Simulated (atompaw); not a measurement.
# How hard is this Sb (Z = 51) PAW (atompaw) potential?

antimony, PAW, made with atompaw 4.2.0.5 (LDA (PW92), scalar-relativistic). Core [Kr] 4d10, reference 5s2 5p0 (charge +3). Waves: 5s (bound): rc 1.95 bohr; 5s channel at -2 Ry: rc 1.95 bohr; 5p (bound, empty): rc 1.95 bohr; 5p channel at -1.6 Ry: rc 1.95 bohr; 5d channel at 0.5 Ry: rc 1.75 bohr. Local part: vpsmatchnc scheme with l = 3 at 0 Ry, radius 1.60 bohr. Core correction: smooth core density matched at 1.60 bohr. Augmentation charge: sinc compensation charge, radius 1.50 bohr; PAW radius 1.95 bohr; waves and projectors: custom polynom vanderbiltortho.

The pseudo-atom Hamiltonian at the reference potential is diagonalised in spherical Bessel functions j_l(qr) that vanish at 20 bohr, with q² up to the cutoff. All-electron valence levels (Ry): 5s -2.8955, 5p -2.1502.

Q: How do the lowest levels (Ry) of each channel move with the cutoff, and are there ghosts?

A:

```csv
cutoff (Ry),s #1,s #2,p #1,p #2,d #1,d #2,f #1,Σ f·Δε (mRy)
8,-3.6603,-2.1963,-2.2006,-0.9276,-1.1543,-0.5745,-0.7114,1398.4
10,-9.4608,-2.8405,-2.2044,-0.9339,-1.1806,-0.5825,-0.7183,110.0
12,-19.1088,-2.8874,-2.2338,-1.0224,-1.2030,-0.5895,-0.7236,16.2
15,-27.6394,-2.8941,-5.3562,-2.1393,-1.2206,-0.5950,-0.7297,2.8
18,-34.3284,-2.8947,-7.8773,-2.1487,-1.2385,-0.6005,-0.7330,1.6
21,-36.0800,-2.8948,-9.4558,-2.1497,-1.2463,-0.6028,-0.7360,1.3
25,-36.9021,-2.8951,-10.6880,-2.1498,-1.2519,-0.6045,-0.7402,0.8
30,-37.4400,-2.8954,-11.2835,-2.1500,-1.2592,-0.6069,-0.7442,0.2
35,-37.6727,-2.8955,-11.6292,-2.1502,-1.2752,-0.6162,-0.7483,0.1
400,-37.9568,-2.8955,-12.6653,-2.1502,-10.2710,-1.2525,-0.7843,0.0
```

Result: ghost states, extra bound levels that the all-electron valence spectrum of the same l lacks: s at -516.4 eV, p at -172.3 eV, d at -139.7 eV (a true bound ghost makes a file unfit for plane-wave use); 10 mRy is reached at 15 Ry and 1 mRy at 25 Ry.

Time and hardware: the atompaw run behind this took 1.6 s (wall time) on one thread (processor not recorded).
